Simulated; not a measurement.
Consider the ligand exchange at the Si–C bond: `[SiH3][C](=S)[GeH3]` + `O[Si]1(Cl)CO1` → `[SiH3]O[Si]1(Cl)CO1` + `S=[CH][GeH3]`.

Isolated molecules relaxed with PBE0-D4/def2-TZVP; ΔE leaves out vibrations. CCSD(T)/CBS is the MP2 limit (def2-TZVPP, def2-QZVPP) plus CCSD(T) − MP2 in def2-TZVPP, frozen cores. Functionals use def2-TZVPP. B3LYP here is the variant with VWN-RPA as its local correlation; programs differ in this. For Ge outer-core shells are correlated without core-valence functions, which leaves a few kJ/mol of doubt a bond. Scalar relativity is left out up to krypton. One conformer a species, not always the lowest.

```
             level  ΔE (kJ/mol)  difference from CCSD(T)/CBS
            PBE-D4        -87.3                         15.8
         r2SCAN-D4       -101.1                          2.0
           PBE0-D4        -95.6                          7.5
          B3LYP-D4       -106.5                         -3.4
           ωB97X-V       -105.9                         -2.8
           ωB97M-V       -104.1                         -1.0
            B2PLYP       -108.1                         -5.0
               PBE        -89.2                         13.9
            r2SCAN       -101.2                          1.9
              PBE0        -97.1                          6.0
             B3LYP       -109.7                         -6.6
     HF/def2-TZVPP       -133.4                        -30.3
    MP2/def2-TZVPP       -101.7                          1.4
SCS-MP2/def2-TZVPP       -108.0                         -4.9
   CCSD/def2-TZVPP       -108.9                         -5.8
CCSD(T)/def2-TZVPP       -103.5                         -0.4
     HF/def2-QZVPP       -135.7                        -32.6
    MP2/def2-QZVPP       -102.3                          0.8
SCS-MP2/def2-QZVPP       -108.4                         -5.3
      HF/CBS(def2)       -136.0                        -32.9
     MP2/CBS(def2)       -101.3                          1.8
    CCSD/CBS(def2)       -108.5                         -5.4
       CCSD(T)/CBS       -103.1                            0
```

Largest T1 diagnostic among the species: 0.014.

The D4 term adds +3.3 kJ/mol with B3LYP and +1.5 kJ/mol with PBE0; it sums over pairs of atoms, weighted by their polarisabilities, and B3LYP, whose exchange is more repulsive, gets the larger term. From PBE to PBE0 (25 % exact exchange), in def2-TZVPP and without D4, ΔE moves by −7.9 kJ/mol.

CCSD(T)/CBS has its own doubt, a few kJ/mol and more with outer-core shells, so smaller differences from it don't rank the levels.

Wall times of runs on species here (7 to 11 atoms): PBE-D4/def2-TZVPP single point (4 runs), 2.7 to 3.1 s each; B3LYP-D4/def2-TZVPP single point (4 runs), 4.7 to 7 s each; wB97X-V/def2-TZVPP single point (4 runs), 9 to 10 s each; wB97M-V/def2-TZVPP single point (4 runs), 13 to 15 s each; PBE0-D4/def2-TZVP relaxation (4 runs), 23 s to 1.9 min each; CCSD(T)/def2-TZVPP single point (4 runs), 64 s to 5 min each. They ran on 2 to 4 threads of Arm Neoverse V1 or Arm Neoverse V2. The hosts were shared, and the program was a development build.
